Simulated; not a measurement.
The numbers below are computed, except where a source is named.
All-electron atom: La+ in [Xe] 5d1.5 6p0.5 (fractional occupations, a model configuration). Level of theory: Dirac Kohn-Sham, LDA (Slater exchange, Perdew-Wang correlation), spin-unpolarised, spherical densities, finite nucleus; open shells are shared between the two j in proportion to 2j + 1; Fermi nuclear charge, rms radius 4.855 fm (a radial shooting solver on a logarithmic mesh with Libxc functionals).

Normalised radial functions P(r) = r R(r) (large component), r in bohr:

```
   r/bohr * 5p1/2, o 5d3/2, + 6d3/2 (the largest magnitude, 0.876, reaches the edge; | marks zero, & curves that meet)
 0.001988                             &
 0.002333                             &
  0.00276                             &
 0.003239                             &
 0.003831                             &
 0.004496                             &
 0.005318                             &*
 0.006241                             &*
 0.007324                             &*
 0.008664                             &*
  0.01017                             &*
  0.01203                             & *
  0.01411                             & *
  0.01656                             &  *
  0.01959                             &  *
  0.02299                             &   *
   0.0272                             &    *
  0.03192                             &    *
  0.03746                             +o    *
  0.04431                             +o    *
    0.052                             |&    *
  0.06151                             |+o   *
  0.07218                             |+ o *
  0.08539                             |+ &
   0.1002                             |*+ o
   0.1176                           * | +  o
   0.1391                        *    | +   o
   0.1632                     *       | +   o
   0.1931                    *        | +  o
   0.2266                    *        | + o
   0.2659                       *     |+o
   0.3146                            o&
   0.3691                         o  +|     *
   0.4367                      o   +  |           *
   0.5124                    o     +  |             *
   0.6062                    o     +  |            *
   0.7114                      o   +  |      *
   0.8348                         o *+|
   0.9875                 *           |+o
    1.159        *                    |  +   o
    1.371   *                         |    +       o
    1.609  *                          |     +          o
    1.888     *                       |      +           o
    2.233          *                  |     +             o
    2.621                *            |    +             o
      3.1                     *       | +              o
    3.638                         *  +|             o
    4.269                        +  * |         o
     5.05                     +      *|      o
    5.926                  +          *   o
    7.011                 +           * o
    8.227                 +           *o
    9.732                   +         &
    11.42                      +      &
     13.4                        +    &
    15.85                           + &
     18.6                            +&
    22.01                             &
    25.83                             &
```

5p1/2: eigenvalue -29.684 eV, 3 radial nodes at r = 0.105, 0.316, 0.806 bohr, <r> = 1.75 bohr, 90 % of the charge inside 2.55 bohr. 5d3/2: eigenvalue -8.555 eV, 2 radial nodes at r = 0.303, 0.943 bohr, <r> = 2.78 bohr, 90 % of the charge inside 4.32 bohr. 6d3/2 (empty): eigenvalue -2.424 eV, 3 radial nodes at r = 0.303, 0.932, 3.45 bohr, <r> = 8.06 bohr, 90 % of the charge inside 11.7 bohr.

Time and hardware: the run behind this needed 0.21 s on one thread (processor not recorded).
